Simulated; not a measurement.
# A barrier at the coupled-cluster level

Start structure (CH$_{4}$BFO, closed shell), relaxed at PBE0-D4/def2-TZVP:

B1  (-0.563, -1.228, -0.038)
F2  (-0.091, -1.384, -1.275)
O3  (-0.338, -0.105, 0.655)
C4  (0.405, 0.987, 0.139)
H5  (0.741, 0.806, -0.883)
H6  (-1.197, -2.107, 0.459)
H7  (-0.227, 1.877, 0.161)
H8  (1.270, 1.153, 0.782)
(Å)

The step: CH₄BFO ([CH3][O][BH][F]) → CH₃BO ([BH]1[CH2][O]1) + HF; bonds formed: B1–C4, F2–H5; bonds broken: B1–F2, C4–H5. Program: an electronic-structure code. Basis: def2-TZVPP and def2-QZVPP. Cores are frozen in the correlated methods. Extrapolation: Hartree–Fock as exp(−7.88 √X), correlation as X^−2.97. Energies below are by CCSD(T) at an estimated basis limit (MP2 extrapolated from triple and quadruple zeta, plus CCSD(T) − MP2 in triple zeta).

Task: What are the electronic barrier and the energy of the step, from the start structure to the end structure? (Judge from chemistry; the value comes from the calculation.)

Result: The calculation gives: Barrier 3.930 eV; step energy 3.042 eV (uphill); reverse barrier, their difference, 0.889 eV. Barrier and step energy count from the start structure, the reverse barrier from the end structure.

The saddle point: One imaginary mode of 1037i cm⁻¹.
```
 pair  start (Å)  saddle (Å)  end (Å)
B1–C4       2.42        1.61     1.53
F2–H5       2.37        1.10     0.93
B1–F2       1.33        1.72     3.14
C4–H5       1.09        1.55     2.08
```

Zero-point energy (harmonic, PBE0-D4): ZPE is 1.594 eV at the start and 1.428 eV at the saddle, so the barrier goes from 3.930 to 3.764 eV.

T1 diagnostic: at most 0.015.

Labels in which every atom is bracketed show which atoms are joined, not bond orders.

For scale, one of the runs: CCSD(T)/def2-TZVPP, 180 basis functions, launched by `dft run in.yaml --threads 2 --pin off --events-out ev --progress --plain --max-ram 4352MiB`. The run took 51 s on 2 CPU threads (shared host), with 1.9 GiB of host memory at its peak.
